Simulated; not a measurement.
Neutral helium, configuration [He] (the NIST ground configuration). All-electron calculation, scalar-relativistic Kohn-Sham, SCAN, spin-polarised, spherical densities, finite nucleus; meta-GGA in the generalised Kohn-Sham scheme; Gaussian nuclear charge, rms radius 1.6755 fm. Program: a radial shooting solver on a logarithmic mesh with Libxc functionals.

Radial electron density D(r) = 4 pi r^2 rho(r):

| r (bohr) | D(r) (e/bohr) |
|---|---|
| 0.06003 | 0.1307 |
| 0.07044 | 0.1727 |
| 0.08266 | 0.2266 |
| 0.09701 | 0.2948 |
| 0.1138 | 0.3799 |
| 0.1336 | 0.4841 |
| 0.1568 | 0.6087 |
| 0.184 | 0.7539 |
| 0.2159 | 0.9173 |
| 0.2534 | 1.094 |
| 0.2973 | 1.274 |
| 0.3461 | 1.436 |
| 0.4062 | 1.582 |
| 0.4767 | 1.682 |
| 0.5594 | 1.720 |
| 0.6564 | 1.683 |
| 0.7703 | 1.565 |
| 0.904 | 1.376 |
| 1.061 | 1.134 |
| 1.245 | 0.8686 |
| 1.461 | 0.6120 |
| 1.701 | 0.4014 |
| 1.996 | 0.2311 |
| 2.342 | 0.1171 |
| 2.748 | 0.05111 |
| 3.225 | 0.01879 |
| 3.785 | 0.005671 |

D(r) has 1 maximum, at r = 0.559 bohr.

Run time: the calculation behind this took 0.29 s (wall time) on one thread (processor not recorded).
